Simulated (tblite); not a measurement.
C6H16B2FN.
Numbering: `[BH2:1][N:2]([CH2:3][BH:4][F:5])[CH2:6][C:7]([CH3:8])([CH3:9])[CH3:10]` (hydrogens: H11, H12 on B1; H13, H14 on C3; H15 on B4; H16, H17 on C6; H18, H19, H20 on C8; H21, H22, H23 on C9; H24, H25, H26 on C10)

Computed with GFN2-xTB (tblite), gas phase: L-BFGS steps from a force-field or distance-geometry start until the largest atomic force falls under 0.01 eV/Å.

Geometry at step 19:
```
atom  x, y, z in Å
B1      2.2620   -1.4950   -0.4743
N2      1.3367   -0.4734   -0.2289
C3      1.7534    0.9135   -0.4324
B4      3.2968    1.2150   -0.2500
F5      3.6847    2.4494   -0.5123
C6     -0.0987   -0.8540   -0.2588
C7     -1.3471   -0.0804    0.2713
C8     -1.4189    1.3606   -0.2393
C9     -2.4790   -0.9018   -0.3552
C10    -1.4849   -0.1300    1.7968
H11     3.2499   -1.2736   -1.1010
H12     2.0449   -2.5734   -0.0756
H13     1.2769    1.5640    0.3224
H14     1.4410    1.3078   -1.4195
H15     4.0767    0.4666    0.1974
H16    -0.3155   -1.0417   -1.3229
H17    -0.1441   -1.8256    0.2340
H18    -0.9018    1.4476   -1.1933
H19    -0.9771    2.0265    0.5004
H20    -2.4587    1.6397   -0.3956
H21    -3.4511   -0.4733   -0.1410
H22    -2.3186   -0.9007   -1.4306
H23    -2.4375   -1.9132    0.0433
H24    -0.7980    0.5608    2.2836
H25    -1.3168   -1.1401    2.1669
H26    -2.4960    0.1475    2.0875
```

**Question.** Give the atomic forces at this geometry.

**Answer.** 
```csv
atom,Fx (eV/Å),Fy (eV/Å),Fz (eV/Å)
B1,0.027,0.157,0.019
N2,-0.013,0.125,-0.201
C3,-0.182,-0.037,-0.047
B4,-0.134,0.019,0.170
F5,0.061,-0.123,-0.064
C6,0.415,-0.023,-0.041
C7,0.565,-0.107,-0.038
C8,-0.001,-0.149,0.073
C9,0.072,0.164,0.101
C10,0.032,0.027,-0.086
H11,-0.263,-0.025,0.405
H12,-0.142,-0.101,-0.188
H13,-0.149,-0.158,-0.171
H14,-0.138,-0.150,0.228
H15,0.119,0.202,0.059
H16,0.060,0.110,0.078
H17,0.152,-0.100,-0.001
H18,-0.058,0.112,0.107
H19,-0.020,0.126,-0.256
H20,0.023,0.128,0.092
H21,-0.098,0.025,0.069
H22,-0.345,-0.221,-0.019
H23,-0.158,-0.027,-0.219
H24,0.069,-0.162,-0.014
H25,0.131,0.078,-0.006
H26,-0.027,0.109,-0.050
```

The largest, 0.58 eV/Å, acts on C7; the rms over all components is 0.153 eV/Å. The forces sum to zero within rounding, as they must for an isolated molecule in no field.

**Question.** Give the force on C7 in Eh/bohr and in nN.

**Answer.** 0.576 eV/Å ÷ 51.422 = 0.01121 Eh/bohr, and 0.576 eV/Å × 1.602 = 0.92 nN.

**Question.** How far is this geometry from the end of the optimisation?

**Answer.** 0.871 eV above it, and 1.010 Å rms away after alignment. The bonds farthest from their final lengths, with half the difference of the two atoms' forces along the bond (positive lengthens):

```
  bond  now (Å)  final (Å)  force along bond (eV/Å)
 N2–C6    1.485      1.449                    -0.19
 B1–N2    1.400      1.380                    -0.02
B1–H11    1.191      1.173                    -0.24
 C6–C7    1.561      1.550                    -0.08
C3–H13    1.105      1.096                    -0.09
C3–H14    1.108      1.100                    -0.15
```

The angle farthest from its final value is N2–C6–C7, 129.7° against 115.8°.

Of the 4 listed bonds off by 0.010 Å or more, this force points towards the final length in 4.

What follows is the cost of the whole relaxation. Hardware: Arm Neoverse N1, one thread, shared host with 64 logical CPUs at a one-minute load of 61. Cost: 3.9 s.
